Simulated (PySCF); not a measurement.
Here is a job for PySCF.
```python
from pyscf import gto, scf, mp

mol = gto.M(
    atom='''
C    -1.18597595   -0.14441293   -0.71373654
C    -0.01271310   -0.00375321    0.24223374
C     1.25579545    0.16576373   -0.57745768
O    -0.07584897   -0.02317817    1.41320140
H    -1.30258545   -1.21644870   -0.90209386
H    -1.03621479    0.37090044   -1.65944088
H    -2.06911206    0.23818194   -0.19380452
H     2.08828814   -0.17109857    0.04700893
H     1.22921474   -0.37762274   -1.51942441
H     1.35456264    1.23592760   -0.78409358
''',
    basis='sto-3g',
    charge=1,
    spin=1,
    verbose=4,
)

mf = scf.UHF(mol)
mf.kernel()

pt = mp.MP2(mf, frozen=4)
pt.kernel()
print('E(MP2) = %.10f' % pt.e_tot)
```

Task: Give the MP2 correlation energy at the level PySCF with MP2/STO-3G.

Result: -0.1902 Eh

Task: Give the SCF-reference HOMO energy at the level MP2/STO-3G.

Result: -19.08 eV

Task: Give the number of basis functions at the level MP2/STO-3G.

Result: 26

Task: Estimate the total energy that MP2/STO-3G returns for this input.

Result: -189.4815 Eh

Task: Give the nuclear repulsion energy at the level MP2/STO-3G.

Result: 120.6038 Eh

These values belong to the state on which the SCF converged, which isn't shown to be the lowest.
